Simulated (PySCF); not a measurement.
Screening by computed properties: pick the candidate that meets the target.

Species are written as SMILES; each is one conformer at its optimised geometry, gas phase, non-relativistic unless stated. Electronic properties by PySCF.

Dipoles, sizes and rotational constants follow the conformer. The torsions of the flexible species, by atom-mapped SMILES:
- `[CH3:1][CH2:2][C@H:3]([CH3:4])[C:5]([F:6])([F:7])[C:8](=[O:9])[Cl:10]`: C1–C2–C3–C4 -169°, C2–C3–C5–F6 -74°, C3–C5–C8–O9 71°
- `[CH:1]1=[CH:2][CH:3]([c:4]2[cH:5][cH:6][cH:7][s:8]2)[CH:9]=[CH:10][O:11]1`: C2–C3–C4–C5 -60°
- `[CH3:1][c:2]1[cH:3][p:4][c:5]([N:6]([CH3:7])[CH3:8])[cH:9][n:10]1`: P4–C5–N6–C7 180°
- `[CH3:1][O:2][Si@H:3]1[SiH2:4][Si@@H:5]([O:6][SiH3:7])[SiH2:8]1`: C1–O2–Si3–Si4 -53°, Si4–Si5–O6–Si7 40°
- `[CH3:1]/[CH:2]=[C:3](/[C:4](=[O:5])[F:6])[C:7]([CH3:8])([CH3:9])[CH3:10]`: C2–C3–C4–O5 156°, C2–C3–C7–C8 -104°

(1) Wanted: HOMO–LUMO gap below 4.6 eV (PBE0/pcSseg-1) and dipole moment above 0.5 D (PBE0/pcSseg-1), at GFN2-xTB geometries. Which candidate meets both?
A. `C/C=C(/C(=O)F)C(C)(C)C`
B. `CO[Si@H]1[SiH2][Si@@H](O[SiH3])[SiH2]1`
C. `C([C@@H](C(F)(F)C(Cl)=O)C)C`
D. `C1=CSC(C2C=COC=C2)=C1`
E. `Cc1cpc(N(C)C)cn1`

## Answers

(1) E. Computed values:
```csv
species,HOMO–LUMO gap,dipole moment
Cc1cpc(N(C)C)cn1,4.33 eV,2.79 D
CO[Si@H]1[SiH2][Si@@H](O[SiH3])[SiH2]1,4.86 eV,0.70 D
C1=CSC(C2C=COC=C2)=C1,5.84 eV,0.31 D
C/C=C(/C(=O)F)C(C)(C)C,6.34 eV,3.93 D
C([C@@H](C(F)(F)C(Cl)=O)C)C,6.98 eV,2.58 D
```

Timing: 5 timed runs behind this (PBE0/pcSseg-1 NMR shielding; inputs of 19 to 23 atoms) took 58 s to 2.3 min of wall time each (median 90 s), on one thread of Arm Neoverse V1 or Intel Xeon at 2.7 GHz (where recorded). Some hosts were shared, so the times are rough.
